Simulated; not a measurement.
The einsteinium ion Es2+, 97 electrons, occupied as [Rn] 5f11. Method: scalar-relativistic Kohn-Sham, PBE, spin-polarised, spherical densities, finite nucleus; open shells are filled with parallel spins first (spin-orbit coupling, left out, can overturn this in heavy ions); Fermi nuclear charge, rms radius 5.85 fm (estimated from 0.836 A^(1/3) + 0.57 fm); computed with a radial shooting solver on a logarithmic mesh with Libxc functionals.

Unscreened Slater integrals over Kohn-Sham orbitals (hartree). They are taken over the spin-up orbitals.

F0(5f,5f): 0.80750
F2(5f,5f): 0.39572
F4(5f,5f): 0.25693
F6(5f,5f): 0.18817
F0(5f,6p): 0.63289
F2(5f,6p): 0.27486
G2(5f,6p): 0.17994
G4(5f,6p): 0.13205
F0(5f,6s): 0.74120
G3(5f,6s): 0.22945
F0(6p,6p): 0.55828
F2(6p,6p): 0.30450
F0(6p,6s): 0.61585
G1(6p,6s): 0.37404
F0(6s,6s): 0.70520

Derived for the open shells (J is the average intra-shell exchange parameter used in DFT+U). 5f: F4/F2 = 0.649, F6/F2 = 0.475, J = (286 F2 + 195 F4 + 250 F6)/6435 = 0.03268 hartree.

Time and hardware: the run behind this needed 0.48 s on one thread of Arm Neoverse N1. The host was shared with other jobs, which can slow a run.
